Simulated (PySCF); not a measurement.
**33S chemical shifts**

[PySCF 2.14: structure optimised with GFN2-xTB; PBE0/pcSseg-1 with gauge-including orbitals; in vacuum; fast rotation and ring inversion assumed for equivalent nuclei; a single conformation; non-relativistic]

Shieldings were converted by a linear fit to measured shifts: 33S (scatter 33.3 ppm rms vs sulfate, solution or neat liquid). A few per cent of atoms miss by over 2 rms, more outside the fitted compound classes.

Task: Give the 33S shifts of `CC(=S)CSC[SiH3]`, `C=CS[SiH2]SCC`, `[SiH3]O[SiH2]OCCS`, `CS[SiH](Cl)SC`, `C#CC1=CS[C@@H](F)[SiH2]C1`.

Result: 
```json
{"compound": "[CH3:1][C:2](=[S:3])[CH2:4][S:5][CH2:6][SiH3:7]", "environment": "S3: thione sulfur", "δ (ppm)": "588"}
{"compound": "[CH3:1][C:2](=[S:3])[CH2:4][S:5][CH2:6][SiH3:7]", "environment": "S5: sulfide sulfur", "δ (ppm)": "-290"}
{"compound": "[CH2:1]=[CH:2][S:3][SiH2:4][S:5][CH2:6][CH3:7]", "environment": "S3: sulfur bonded to C, Si", "δ (ppm)": "-401"}
{"compound": "[CH2:1]=[CH:2][S:3][SiH2:4][S:5][CH2:6][CH3:7]", "environment": "S5: sulfur bonded to C, Si", "δ (ppm)": "-458"}
{"compound": "[SiH3]O[SiH2]OCCS", "environment": "thiol sulfur", "δ (ppm)": "-428"}
{"compound": "CS[SiH](Cl)SC", "environment": "sulfur bonded to C, Si (×2)", "δ (ppm)": "-446"}
{"compound": "C#CC1=CS[C@@H](F)[SiH2]C1", "environment": "sulfide sulfur", "δ (ppm)": "-198"}
```

Task: Order these by 33S shift, lowest first.
A. CO[SiH2]OC[SiH2]S
B. C#C[Si@](F)(C#CC)SC
C. C#CC1=CS[Si@H](F)CC1
D. C#CC1=CS[C@H](F)C[SiH2]1
E. C#C[C@@H]1C[Si@@H](F)CC1=S

Result: A (-574 ppm, sulfur bonded to Si, H), B (-445 ppm, sulfur bonded to C, Si), C (-360 ppm, sulfur bonded to C, Si, in a 6-membered ring), D (-185 ppm, sulfide sulfur), E (641 ppm, thione sulfur).

Time and hardware: 10 timed runs behind this (PBE0/pcSseg-1 NMR shielding; inputs of 13 to 17 atoms) needed 48 to 76 s of wall time each (median 66 s), on one thread of Arm Neoverse N1. The hosts were shared with other jobs, which can slow a run.
